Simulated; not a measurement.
Abstraction of Br: CHBr2F + C2H5Mg → CHBrF + C2H5BrMg

Species: CHBr2F (dibromofluoromethane) `FC(Br)Br`, singlet; C2H5Mg `C[CH2][Mg]`, doublet; CHBrF `F[CH]Br`, doublet; C2H5BrMg `C[CH2][Mg][Br]`, singlet. A radical takes Br: the energy is the difference in strength between the C–Br bond broken and the Mg–Br bond made.

Shapes, held fixed at every level: PBE0-D4/def2-TZVP. Programs: an electronic-structure code. The zero-point and thermal change to 298 K, harmonic and unscaled (PBE0-D4/def2-TZVP), is -2.3 kJ/mol.

```json
{"level": "HF/def2-TZVPP", "kind": "Hartree–Fock", "ΔH(298 K) (kJ/mol)": "-192.1", "less CCSD(T)/def2-TZVPP": "-51.4", "core time (sum over the molecules)": "–"}
{"level": "SPW92/def2-TZVPP", "kind": "LDA", "ΔH(298 K) (kJ/mol)": "-104.6", "less CCSD(T)/def2-TZVPP": "+36.1", "core time (sum over the molecules)": "11 s"}
{"level": "r2SCAN-D4/def2-TZVPP", "kind": "meta-GGA", "ΔH(298 K) (kJ/mol)": "-150.7", "less CCSD(T)/def2-TZVPP": "-10.0", "core time (sum over the molecules)": "43 s"}
{"level": "B3LYP-D4/def2-TZVPP", "kind": "global hybrid", "ΔH(298 K) (kJ/mol)": "-138.5", "less CCSD(T)/def2-TZVPP": "+2.2", "core time (sum over the molecules)": "34 s"}
{"level": "wB97X-V/def2-TZVPP", "kind": "range-separated hybrid", "ΔH(298 K) (kJ/mol)": "-152.0", "less CCSD(T)/def2-TZVPP": "-11.3", "core time (sum over the molecules)": "67 s"}
{"level": "CCSD(T)/def2-SVP", "kind": "coupled cluster or CI", "ΔH(298 K) (kJ/mol)": "-160.6", "less CCSD(T)/def2-TZVPP": "-19.9", "core time (sum over the molecules)": "55 s"}
{"level": "CCSD/def2-SVP", "kind": "coupled cluster or CI", "ΔH(298 K) (kJ/mol)": "-167.7", "less CCSD(T)/def2-TZVPP": "-27.0", "core time (sum over the molecules)": "–"}
{"level": "CCSD(T)/def2-TZVPP", "kind": "coupled cluster or CI", "ΔH(298 K) (kJ/mol)": "-140.7", "less CCSD(T)/def2-TZVPP": "0.0", "core time (sum over the molecules)": "12 min"}
```

The highest level, CCSD(T)/def2-TZVPP, gives ΔH(298 K) = -140.7 kJ/mol; the levels span -192.1 to -104.6. The column of differences is taken from that level and isn't an error. No measured value is set beside it here. Open shells run unrestricted unless RO is named. Relativity is left out for Br unless named. Correlated rows may include outer-core shells of Br, Mg, which these sets cover unevenly. Core time is wall time times threads, on shared x86 and Arm servers, and rough.

Time and hardware: 28 timed runs behind this (inputs of 4 to 9 atoms) took 0.8 s to 1.7 min of wall time each (median 4.8 s), on 2 to 4 threads of Arm Neoverse V1 or Intel Xeon Platinum 8175M (where recorded). Of these: B3LYP-D4/def2-TZVPP single point (4 runs), 2.2 to 3.6 s each; r2SCAN-D4/def2-TZVPP single point (4 runs), 2.9 to 5.5 s each; CCSD(T)/def2-SVP single point (4 runs), 3.8 to 5.5 s each; wB97X-V/def2-TZVPP single point (4 runs), 4.9 to 7.5 s each; CCSD(T)/def2-TZVPP single point (4 runs), 37 to 82 s each; PBE0-D4/def2-TZVP vibrational analysis (4 runs), 41 s to 1.7 min each. This isn't a like-for-like benchmark. Some hosts were shared, so the times are rough. The program was a development build.
